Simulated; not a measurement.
The numbers below are computed, except where a source is named.
The californium ion Cf+, configuration [Rn] 5f10 6f1 (not the ground configuration). Code: a radial shooting solver on a logarithmic mesh with Libxc functionals. Model: Dirac Kohn-Sham, PBE, spin-unpolarised, spherical densities, point nucleus; open shells fill j = l - 1/2 first.

Radial electron density D(r) = 4 pi r^2 rho(r):

r (bohr),D(r) (e/bohr)
0.0008583,27.70
0.001015,33.95
0.001211,41.75
0.001444,50.97
0.001708,61.16
0.002036,73.26
0.002428,86.68
0.002872,100.4
0.003425,115.1
0.004052,128.7
0.004832,141.4
0.005761,151.3
0.006815,156.9
0.008127,158.1
0.009691,154.4
0.01146,147.9
0.01367,140.7
0.01617,137.1
0.01928,140.4
0.02299,152.5
0.0272,169.6
0.03243,186.3
0.03837,192.7
0.04575,185.2
0.05455,168.5
0.06453,157.2
0.07695,162.1
0.09176,180.2
0.1085,190.0
0.1294,174.5
0.1531,143.1
0.1826,122.3
0.2177,129.1
0.2575,140.8
0.3071,128.4
0.3662,92.26
0.4332,61.84
0.5166,49.70
0.6111,47.80
0.7286,42.37
0.8689,32.44
1.028,23.75
1.226,17.34
1.45,12.56
1.729,8.064
2.061,4.381
2.439,2.041
2.908,0.7545
3.467,0.2398
4.102,0.09262
4.891,0.07467
5.786,0.1010
6.899,0.1337
8.227,0.1460
9.732,0.1218
11.6,0.06878
13.84,0.02644
16.37,0.007127
19.52,0.001087
23.09,0.0001044

D(r) has 5 maxima, at r = 0.00775, 0.0384, 0.108, 0.264, 8.03 bohr, and minima at 0.0164, 0.0672, 0.190, 4.62 bohr, inside which lie 2.10, 10.77, 30.34, 96.05 electrons.

Timing: the calculation behind this took 0.28 s of wall time on one thread (processor not recorded).
